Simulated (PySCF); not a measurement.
Isomers of C4H12O3Si2, one GFN2-xTB conformer each. Single-point energies are computed at PBE0/pcSseg-1 (PySCF, gas phase, no added dispersion term), electronic only.

Problem. Rank them by PBE0/pcSseg-1 energy, lowest first (kcal/mol).
A. `[CH2:1]=[CH:2][O:3][Si@@:4]([OH:5])([SiH3:6])[CH2:7][O:8][CH3:9]` with C1–C2–O3–Si4 7°, C2–O3–Si4–O5 -65°, O3–Si4–O5–H -152°, O3–Si4–C7–O8 169°, Si4–C7–O8–C9 178°
B. `[CH3:1][O:2][CH2:3][SiH2:4][SiH2:5][O:6][C:7]([CH3:8])=[O:9]` with C1–O2–C3–Si4 -175°, O2–C3–Si4–Si5 10°, C3–Si4–Si5–O6 61°, Si4–Si5–O6–C7 8°, Si5–O6–C7–C8 -174°
C. `[CH3:1][CH2:2][Si@H:3]([SiH3:4])[O:5][C:6](=[O:7])[O:8][CH3:9]` with C1–C2–Si3–Si4 -69°, C2–Si3–O5–C6 155°, Si3–O5–C6–O7 -5°, O5–C6–O8–C9 179°
D. `[CH3:1][O:2][CH2:3][SiH2:4][SiH2:5][C:6](=[O:7])[O:8][CH3:9]` with C1–O2–C3–Si4 171°, O2–C3–Si4–Si5 -32°, C3–Si4–Si5–C6 -34°, Si4–Si5–C6–O7 -39°, Si5–C6–O8–C9 -179°
E. `[CH3:1][CH2:2][C@@:3]1([O:4][SiH3:5])[CH2:6][O:7][SiH2:8][O:9]1` with C1–C2–C3–O4 -57°, C2–C3–O4–Si5 -96°, C2–C3–C6–O7 136°, C3–C6–O7–Si8 -11°, C6–O7–Si8–O9 2°, O7–Si8–O9–C3 10°
F. `[CH3:1][CH:2]([CH3:3])[O:4][C:5](=[O:6])[SiH2:7][O:8][SiH3:9]` with C1–C2–O4–C5 150°, C2–O4–C5–O6 0°, O4–C5–Si7–O8 -178°, C5–Si7–O8–Si9 -6°
G. `[CH3:1][O:2][C:3](=[O:4])[O:5][C@H:6]([SiH3:7])[SiH2:8][CH3:9]` with C1–O2–C3–O4 -1°, O2–C3–O5–C6 -178°, C3–O5–C6–Si7 -99°, O5–C6–Si8–C9 63°

Solution. E (0.0), F (3.0), C (17.1), A (36.0), B (36.8), G (48.1), D (68.0).

As drawn, the lowest has an Si–O bond, which the highest lacks; the highest has a C=O bond, a C(=O)–O unit and an Si–Si bond, which the lowest lacks. Neighbours under 2.5 kcal/mol apart (C=CO[Si@@](O)([SiH3])COC and COC[SiH2][SiH2]OC(C)=O) can change places with a better method, another conformer or zero-point energy. GFN2-xTB itself gives, in the same order: 0.0, 41.4, 72.8, 91.5, 89.4, 107.9, 136.9. Both levels put the same isomer lowest; measured from each level's own lowest isomer, the values differ by up to 68.9 kcal/mol (COC[SiH2][SiH2]C(=O)OC: 136.9 against 68.0).

Problem. Which frontier levels, dipoles and rotational constants go with these structures?

Solution. 
| SMILES | HOMO (eV, PBE0/pcSseg-1) | LUMO (eV) | dipole (D) | A, B, C (MHz) |
| --- | --- | --- | --- | --- |
| CC[C@@]1(O[SiH3])CO[SiH2]O1 | -7.96 | 0.33 | 0.82 | 1477, 1091, 767.9 |
| CC(C)OC(=O)[SiH2]O[SiH3] | -7.61 | -0.40 | 1.92 | 2798, 492.0, 452.2 |
| CC[Si@H]([SiH3])OC(=O)OC | -8.17 | -0.21 | 1.05 | 1983, 646.7, 510.8 |
| C=CO[Si@@](O)([SiH3])COC | -6.97 | -0.02 | 2.07 | 1747, 698.8, 592.9 |
| COC[SiH2][SiH2]OC(C)=O | -7.55 | -0.12 | 1.98 | 1308, 1008, 787.1 |
| COC(=O)O[C@H]([SiH3])[SiH2]C | -7.94 | 0.60 | 0.81 | 1662, 651.7, 549.8 |
| COC[SiH2][SiH2]C(=O)OC | -7.41 | -0.24 | 1.87 | 1537, 887.7, 674.8 |

Problem. As an exercise, what shares would exp(−E/RT) give at 500 K from these electronic energies alone (no entropy, no degeneracies)?

Solution. RT = 0.994 kcal/mol: CC[C@@]1(O[SiH3])CO[SiH2]O1 95.3 %, CC(C)OC(=O)[SiH2]O[SiH3] 4.7 %, CC[Si@H]([SiH3])OC(=O)OC under 0.1 %, C=CO[Si@@](O)([SiH3])COC under 0.1 %, COC[SiH2][SiH2]OC(C)=O under 0.1 %, COC(=O)O[C@H]([SiH3])[SiH2]C under 0.1 %, COC[SiH2][SiH2]C(=O)OC under 0.1 %.

Timing: 7 timed runs behind this (PBE0/pcSseg-1 NMR shielding; inputs of 21 atoms) needed 66 s to 2.6 min of wall time each (median 90 s), on one thread of various Arm Neoverse and Intel Xeon processors. The hosts were shared with other jobs.
